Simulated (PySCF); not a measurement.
**`InChI=1S/C5H7BrF2/c1-4(3-7)2-5(4,6)8/h2-3H2,1H3/t4-,5-/m1/s1`**

Geometry (Å), atoms numbered from 1 in this order:
```xyz
15

C     0.4466   -0.8725   -1.2137
C    -0.0178   -0.0931   -0.0055
C    -0.3943   -0.9642    1.1758
F    -1.5219   -1.6893    0.8777
C    -0.8013    1.1901   -0.2073
C     0.5957    1.2376    0.3091
F     0.7894    1.5797    1.6061
Br    2.0278    1.9504   -0.7634
H     0.5840   -0.2229   -2.0741
H    -0.2981   -1.6259   -1.4629
H     1.3911   -1.3726   -1.0028
H    -0.6240   -0.3719    2.0668
H     0.3966   -1.6883    1.4007
H    -0.9850    1.5242   -1.2170
H    -1.5933    1.4266    0.4884
```

Method used: PySCF 2.14.0, TDDFT BHandHLYP/def2-SVPD circular dichroism and optical rotation, one conformer, gas phase. Geometry: GFN2-xTB.

The molecule is flexible and this is one conformer; a measurement averages over conformers. The calculation is non-relativistic, which matters for the atoms heavier than Zn. States above about 9.2 eV lie in this functional's continuum (it starts at minus the energy of the highest occupied orbital, well below the true ionisation energy for most functionals) and depend on the basis.

(1) Draw the ECD and absorption spectra from the lowest 12 states, each a Gaussian of half-width 0.2 eV at 1/e height.

Results:

(1) 
```tsv
E (eV)	λ (nm)	Δε (L mol⁻¹ cm⁻¹)	ε (L mol⁻¹ cm⁻¹)
5.58	222	0.00	0.114
5.68	218	-0.03	1.08
5.78	214	-0.17	6.23
5.88	211	-0.60	21.7
5.98	207	-1.27	46
6.08	204	-1.63	59.2
6.18	201	-1.27	47.4
6.28	197	-0.63	32
6.38	194	-0.34	53.6
6.48	191	-0.49	134
6.58	188	-0.79	225
6.68	186	-0.80	231
6.78	183	-0.50	144
6.88	180	-0.19	54.6
6.98	178	-0.04	12.5
7.08	175	-0.01	1.75
7.18	173	0.00	0.27
7.28	170	+0.01	2.74
7.38	168	+0.07	37.5
7.48	166	+0.58	317
7.58	164	+2.66	1660
7.68	161	+6.99	5420
7.78	159	+8.72	11200
7.88	157	-1.96	15100
7.98	155	-24.42	13700
8.08	153	-40.56	9120
8.18	152	-39.41	5210
8.28	150	-36.56	4180
8.38	148	-46.16	5730
8.48	146	-51.93	6990
8.58	144	-33.61	5950
8.68	143	+4.78	4540
8.78	141	+55.52	5360
8.88	140	+108.09	7670
8.98	138	+126.18	8210
9.08	137	+91.30	5710
```
Δε uses R in velocity form, ε uses f in length form. Only the states computed contribute, so the short-wavelength end is incomplete.

Timing: the PySCF run behind this (15 atoms in its input) took 2.1 min (wall time) on one thread of Arm Neoverse V1, with a peak memory of 1.1 GiB. The host was shared, so the time is rough.
